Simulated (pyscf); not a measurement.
Structures and frequencies: ωB97X-D3(BJ)/def2-SVP in PySCF.

SMILES: C=C(C)[O][Al]([OH])[OH]
```xyz
14

C     -0.1242     1.8908     1.3780
C      0.0928     0.6400     0.9555
C      1.4390    -0.0332     0.9316
O     -0.9267    -0.1209     0.4802
Al    -1.3101    -1.7752     0.3872
O     -0.3693    -2.8992     1.2387
O     -2.6222    -2.2800    -0.5569
H      0.7013     2.5037     1.7441
H     -1.1314     2.3140     1.3599
H      2.2273     0.6230     1.3244
H      1.4131    -0.9627     1.5243
H      1.6986    -0.3127    -0.1042
H     -0.5221    -3.8459     1.2513
H     -3.1914    -1.6994    -1.0656
```

Problem. How much does it cost (ΔH, 298 K, ωB97M-D3(BJ)/def2-TZVP) to split H₂C=C(CH₃)–O–Al(OH)–OH (SMILES C=C(C)[O][Al]([OH])[OH]) at its Al–O bond into •H₂C–C(CH₃)=O + [HO–Al–OH]•?

Solution. Al–O to •H₂C–C(CH₃)=O + [HO–Al–OH]•: 397.3 kJ/mol. The 7 functionals that were run give +352.1 (PBE) to +398.1 kJ/mol (M06-2X). The bond is cut at oxygen, but the organic radical is drawn in the resonance form with the spin on the CH₂ carbon; how the spin is shared between the two was not checked. Other isomers of •H₂C–C(CH₃)=O, [HO–Al–OH]• were not searched in full and may lie lower.
